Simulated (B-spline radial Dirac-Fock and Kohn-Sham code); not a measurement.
## Form factor and incoherent scattering function of Lr⁶²⁺

System: Lr⁶²⁺, [Kr] 4d5.

Method: Dirac-Fock orbitals of the configuration average with a finite nucleus. Computed with a radial B-spline solver. f₀ is the Fourier transform of the spherical electron density, S the Waller-Hartree incoherent function, and s = sin θ/λ. The electron scattering factor follows from the Mott-Bethe formula f_e = 0.023934 Å⁻¹·(Z − f₀)/s².

| s (Å⁻¹) | f₀ | S | f_e (Å) |
| --- | --- | --- | --- |
| 0 | 41.000 | 0.000 | – |
| 0.03 | 40.991 | 0.008 | 1649.023 |
| 0.04 | 40.984 | 0.014 | 927.679 |
| 0.05 | 40.975 | 0.022 | 593.799 |
| 0.07 | 40.952 | 0.043 | 303.074 |
| 0.09 | 40.920 | 0.071 | 183.434 |
| 0.12 | 40.858 | 0.125 | 103.285 |
| 0.15 | 40.779 | 0.196 | 66.187 |
| 0.2 | 40.608 | 0.346 | 37.332 |
| 0.25 | 40.391 | 0.536 | 23.976 |
| 0.33 | 39.948 | 0.920 | 13.857 |
| 0.42 | 39.319 | 1.459 | 8.640 |
| 0.55 | 38.188 | 2.406 | 5.128 |
| 0.71 | 36.493 | 3.777 | 3.158 |
| 0.92 | 33.907 | 5.772 | 1.954 |
| 1.18 | 30.430 | 8.309 | 1.247 |
| 1.53 | 25.860 | 11.534 | 0.789 |
| 1.98 | 20.976 | 15.191 | 0.501 |
| 2.56 | 16.678 | 19.117 | 0.315 |
| 3.3 | 13.253 | 22.908 | 0.197 |
| 4.27 | 9.945 | 26.483 | 0.122 |
| 5.52 | 6.924 | 29.932 | 0.075 |
| 7.14 | 5.128 | 33.098 | 0.046 |

f₀ starts at the number of electrons, 41, and has fallen to half at s ≈ 2.04 Å⁻¹. The sum of ⟨r²⟩ over the electrons is 1.339 bohr². For an ion f_e diverges as s goes to zero, because of the net charge.
